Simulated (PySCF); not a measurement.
Telling isomers of C5H8F3OP apart by NMR

PySCF 2.14 calculation with GFN2-xTB structure and PBE0/pcSseg-1 with gauge-including orbitals; non-relativistic, no solvent, one computed conformer, rapidly exchanging positions averaged.

δ = σ(ref) − σ, references computed at the same level: 1H, 13C against TMS. Splittings of carbon signals by F and P are missing where no couplings were computed. Where no couplings were computed, multiplicities follow the n + 1 count of equivalent neighbours, and m marks all less simple cases (inequivalent or close neighbours, rings, F or P nearby). Shifts are as computed. Against solution values, carbons near 30 ppm lie about +3 ppm off and those near 130 ppm about +5 ppm. Of 1211 compounds with measured shifts, 218 miss one by over three times the rms of a fit or turn the order of signals round; such compounds aren't used in these exercises.

(1) Tabulate the signals of `C[P@]1(=O)C[C@H](C(F)(F)F)C1`, `C[C@H]1C[P@](=O)(C(F)(F)F)C1`, `C[P@@]1(=O)CC[C@H]1C(F)(F)F` and their relative energies.

(2) What is the quickest way to tell C[P@]1(=O)C[C@H](C(F)(F)F)C1 from C[C@H]1C[P@](=O)(C(F)(F)F)C1?

(3) What is the quickest way to tell C[P@]1(=O)C[C@H](C(F)(F)F)C1 from C[P@@]1(=O)CC[C@H]1C(F)(F)F?

(4) What is the quickest way to tell C[C@H]1C[P@](=O)(C(F)(F)F)C1 from C[P@@]1(=O)CC[C@H]1C(F)(F)F?

Results:

(1) 
```json
{"SMILES": "C[P@]1(=O)C[C@H](C(F)(F)F)C1", "carbon types": "1×C 1×CH 2×CH2 1×CH3", "δC": "137.9, 41.3, 30.6, 20.7", "δH": "2.88 (m, 2H), 2.83 (m, 1H), 2.59 (m, 2H), 1.57 (m, 3H)", "E rel. (kcal/mol)": "0.0"}
{"SMILES": "C[C@H]1C[P@](=O)(C(F)(F)F)C1", "carbon types": "1×C 1×CH 2×CH2 1×CH3", "δC": "131.7, 47.8, 25.9, 20.0", "δH": "3.04 (m, 2H), 2.34 (m, 2H), 2.01 (m, 1H), 1.29 (d, 3H)", "E rel. (kcal/mol)": "13.8"}
{"SMILES": "C[P@@]1(=O)CC[C@H]1C(F)(F)F", "carbon types": "1×C 1×CH 2×CH2 1×CH3", "δC": "134.4, 59.1, 38.3, 17.7, 12.1", "δH": "3.53 (m, 1H), 2.60 (m, 1H), 2.28 (m, 1H), 2.10 (m, 1H), 1.69 (m, 1H), 1.61 (m, 3H)", "E rel. (kcal/mol)": "1.0"}
```

Energies are electronic energies at PBE0/pcSseg-1 on these geometries, without zero-point or thermal terms, each for the one conformer computed, which needn't be the lowest.

(2) Both give the same number of carbon signals, with the same numbers of each carbon type, so the positions decide. The first has an sp3 CH in a ring at 30.6 ppm, the second an sp3 CH in a ring at 20.0 ppm. Their most deshielded carbons lie at 137.9 and 131.7 ppm.

(3) Count the carbon signals: 4 against 5. The first has an sp3 CH in a ring at 30.6 ppm, the second an sp3 CH2 in a ring at 12.1 ppm. Their most deshielded carbons lie at 137.9 and 134.4 ppm. In the proton spectra the most deshielded non-exchanging signals are 2.88 (m, 2H) and 3.53 (m, 1H).

(4) Count the carbon signals: 4 against 5. The first has an sp3 CH in a ring at 20.0 ppm, the second an sp3 CH bonded to P at 59.1 ppm. Their most deshielded carbons lie at 131.7 and 134.4 ppm. In the proton spectra the most deshielded non-exchanging signals are 3.04 (m, 2H) and 3.53 (m, 1H).

Time and hardware: 3 timed runs behind this (PBE0/pcSseg-1 NMR shielding; inputs of 18 atoms) needed 42 s to 1.9 min of wall time each, on one thread of Arm Neoverse V1 or Arm Neoverse V2 (where recorded). Some hosts were shared with other jobs.
